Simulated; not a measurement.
Reaction (isomerisation): `FB1C=NC1` → `F/C=C1/BN1`

Calculated with an electronic-structure code (gas phase, PBE0-D4/def2-TZVP geometries, no zero-point term in ΔE). CCSD(T)/CBS is the MP2 limit (def2-TZVPP, def2-QZVPP) plus CCSD(T) − MP2 in def2-TZVPP, frozen cores. Functionals use def2-TZVPP. B3LYP here is the variant with VWN-RPA as its local correlation; programs differ in this. HSE06 is defined as in plane-wave codes. Close contacts that the SMILES don't draw, and that count in the energies: N···B 2.03 Å in `FB1C=NC1`.

`FB1C=NC1`:

Cartesian coordinates in Å:
```
F 0.115 1.770 -1.266
B -0.118 0.692 -0.555
C -0.315 -0.818 -0.860
N 0.158 -1.130 0.299
C 0.175 0.242 0.931
H -0.526 -1.561 -1.626
H 1.130 0.482 1.405
H -0.620 0.322 1.672
```

`F/C=C1/BN1`:

```xyz
8

F    -0.585    1.143   -1.921
C    -0.708   -0.023   -1.240
C    -0.126   -0.194   -0.074
B     0.395   -0.707    1.246
N     0.691    0.549    0.801
H    -1.314   -0.758   -1.747
H     0.553   -1.479    2.125
H     1.095    1.469    0.810
```

Problem. Is it downhill or uphill in electronic energy at CCSD(T)/CBS, and by how much? (Estimate.)

Solution. Computed: Uphill: ΔE = +174.8 kJ/mol.

Problem. What do these levels give: LDA (SPW92), PBE-D4, BLYP-D4, r2SCAN-D4, HSE06-D4, BHLYP-D4, PBE, B3LYP, CCSD/def2-SVP, CCSD(T)/def2-TZVPP, HF/CBS(def2), MP2/CBS(def2)? (An estimate is asked.)

Solution. The calculation gave: LDA (SPW92) 136.7, PBE-D4 149.1, BLYP-D4 149.7, r2SCAN-D4 153.6, HSE06-D4 156.4, BHLYP-D4 163.9, PBE 148.5, B3LYP 153.3, CCSD/def2-SVP 178.5, CCSD(T)/def2-TZVPP 180.4, HF/CBS(def2) 178.7, MP2/CBS(def2) 174.4 kJ/mol.

Largest T1 diagnostic among the species: 0.014.

At CCSD(T), def2-SVP lies +5.2 kJ/mol from the extrapolated value and def2-TZVPP +5.6 kJ/mol. Leaving LDA and LC-ωPBE aside and taking each functional with its dispersion term where it has one, the values, not all of them listed here, spread over 22.0 kJ/mol, from PBE-D4 to PBE-QIDH. LDA lies −11.8 kJ/mol from PBE without D4. From BLYP to BHLYP (50 % exact exchange), in def2-TZVPP and without D4, ΔE moves by +15.2 kJ/mol.

Wall times of runs on species here (8 atoms): BLYP-D4/def2-TZVPP single point (2 runs), 2.3 to 2.4 s each; BHLYP-D4/def2-TZVPP single point (2 runs), 2.7 to 3.1 s each; LC-wPBE/def2-TZVPP single point (2 runs), 3 s each; r2SCAN-D4/def2-TZVPP single point (2 runs), 4.4 to 6 s each; PBE0-D4/def2-TZVP relaxation (2 runs), 31 to 42 s each; PBE0-D4/def2-TZVP vibrational analysis (2 runs), 95 s to 1.9 min each. They ran on 2 threads of Arm Neoverse V1 or Intel Xeon Platinum 8488C. The hosts were shared, so the times are rough. The program was a development build.
